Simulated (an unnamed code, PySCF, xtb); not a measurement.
Gas-phase reaction R1 + R2 → P1, each structure at its B3LYP-D3(BJ)/def2-TZVP stationary point, reached from a drawn start (curvature not checked).
R1, H2O (SMILES O) (charge 0, multiplicity 1):
```xyz
3

O      0.0000     0.0000     0.3896
H      0.0000     0.7650    -0.1949
H      0.0000    -0.7650    -0.1949
```
R2, ClCuH2O (SMILES O.[Cl][Cu]) (charge 0, multiplicity 1):
```xyz
5

Cl    -3.070     0.000     0.000
Cu    -0.980     0.000     0.000
O      0.980     0.000     0.000
H      1.535    -0.216     0.755
H      1.535     0.216    -0.755
```
P1, ClCuH4O2 (SMILES O.O.[Cl][Cu]) (charge 0, multiplicity 1, Z-matrix in Å and degrees):
```
O
H 1 0.9636
H 1 0.9735 2 105.73
H 1 1.8175 2 122.18 3 -121.23
O 4 0.9876 1 150.47 2 113.84
H 5 0.9641 4 107.99 1 123.56
Cu 5 1.9728 6 118.06 4 106.32
Cl 7 2.1047 5 155.62 6 -114.57
```

```tsv
level	reaction energy (kJ/mol)
GFN1-xTB	-36.1
GFN2-xTB	-62.1
HF/def2-SVPD	-37.3
HF/def2-TZVPPD	-30.0
HF/def2-QZVPPD	-28.8
SVWN5/def2-TZVPPD	-77.4
PBE/def2-TZVPPD	-50.5
PBE-D4/def2-TZVPPD	-56.0
BLYP/def2-TZVPPD	-39.3
BLYP-D3(BJ)/def2-TZVPPD	-51.2
revPBE/def2-TZVPPD	-36.9
revPBE-D4/def2-TZVPPD	-51.7
r2SCAN/def2-TZVPPD	-55.1
r2SCAN-D3(BJ)/def2-TZVPPD	-56.9
r2SCAN-D4/def2-TZVPPD	-56.6
B97M-V/def2-TZVPPD	-50.6
B3LYP-D3(BJ)/def2-TZVPPD	-51.5
PBE0/def2-TZVPPD	-48.4
PBE0-D3(BJ)/def2-TZVPPD	-53.6
PBE0-D4/def2-TZVPPD	-53.2
BHLYP/def2-TZVPPD	-43.3
BHLYP-D3(BJ)/def2-TZVPPD	-50.8
BHLYP-D4/def2-TZVPPD	-49.8
CAM-B3LYP/def2-TZVPPD	-47.4
CAM-B3LYP-D3(BJ)/def2-TZVPPD	-52.2
CAM-B3LYP-D4/def2-TZVPPD	-52.3
wB97M-V/def2-TZVPPD	-51.6
B2PLYP/def2-TZVPPD	-44.9
B2PLYP-D3(BJ)/def2-TZVPPD	-49.6
B2PLYP-D4/def2-TZVPPD	-48.9
MP2/def2-TZVPPD	-48.4
MP2/def2-QZVPPD	-47.1
MP2/CBS(def2-TZVPPD, def2-QZVPPD)	-47.1
SCS-MP2/def2-SVPD	-56.2
SCS-MP2/def2-QZVPPD	-42.6
CCSD/def2-SVPD	-58.0
CCSD/def2-TZVPPD	-47.3
CCSD(T)/def2-SVPD	-62.1
CCSD(T)/def2-TZVPPD	-51.0
MP2/CBS(def2-TZVPPD, def2-QZVPPD) + ΔCCSD(T)/def2-TZVPPD	-49.7
```

P less R. No zero-point or thermal terms; no spin–orbit coupling. One arrangement of each flexible species, with no search for the lowest. No counterpoise correction.

Correlated levels freeze the cores. CBS: X⁻³ extrapolation of the correlation energy, Hartree–Fock from the larger set.

Programs: unnamed code (Gaussian orbitals); PySCF for the D3/D4 terms; xtb for the GFN methods. No computed number here is a measurement.

The unnamed code is a quantum-chemistry and plane-wave program.
